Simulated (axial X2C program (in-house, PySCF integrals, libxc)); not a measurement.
**Spin–orbit effects down a group: molecules with At, MP2**

Computed with an axial X2C code built on PySCF integrals, spin-free (one-electron X2C) or two-component (2c: spin–orbit coupling with atomic mean-field Coulomb and Gaunt terms, which also bring small scalar terms), in Dyall basis sets with cores contracted in-house; open shells are unrestricted.

Basis sets: At dyall-cv3z, Br dyall-cv3z, Cl dyall-av3z, F dyall-av3z. Frozen shells (counts by l): AtF At 5s4p2d1f, F 1s, 24 electrons correlated; AtCl At 5s4p3d1f, Cl 2s1p, 14 electrons correlated; AtBr At 5s4p3d1f, Br 3s2p1d, 14 electrons correlated. Where the outer core of a metal is frozen, bonds come out longer and ionisation energies lower. Frozen cores can differ along the series, which adds to the trend.

```csv
molecule,spin-free state,Re (Å),ωe (cm⁻¹),De (eV),2c state,Re 2c (Å),ωe 2c (cm⁻¹),De 2c (eV)
AtF,"M_S = 0, Λ = 0",1.998,589.8,3.14,Ω = 0,2.047,530.7,2.87
AtCl,"M_S = 0, Λ = 0",2.417,370.6,2.32,Ω = 0,2.478,328.8,1.97
AtBr,"M_S = 0, Λ = 0",2.559,251.0,1.99,Ω = 0,2.619,223.6,1.47
```

(1) Work out the shifts from the spin-free to the two-component result.

Each entry is the lowest single determinant of a limited PBE0 search at one distance. De goes to single-determinant-based atoms at the same level (for ions the charge split of lowest energy) and is withheld (n/a) where an atom does not fit its ground term or J level. Main or longest-lived isotopes.

Answers

(1) 

```tsv
molecule	2c state	ΔRe (Å)	Δωe (cm⁻¹)	ΔDe (eV)
AtF	Ω = 0	0.049	-59.1	-0.27
AtCl	Ω = 0	0.061	-41.8	-0.35
AtBr	Ω = 0	0.060	-27.4	-0.52
```

Shifts of one unit in the last digit are rounding.

Cost: 6 timed runs behind this (inputs of 2 atoms) took 5.9 to 19 s of wall time each (median 11 s), on 1 to 2 threads of various Arm Neoverse and Intel Xeon processors. The hosts were shared, so the times are rough.
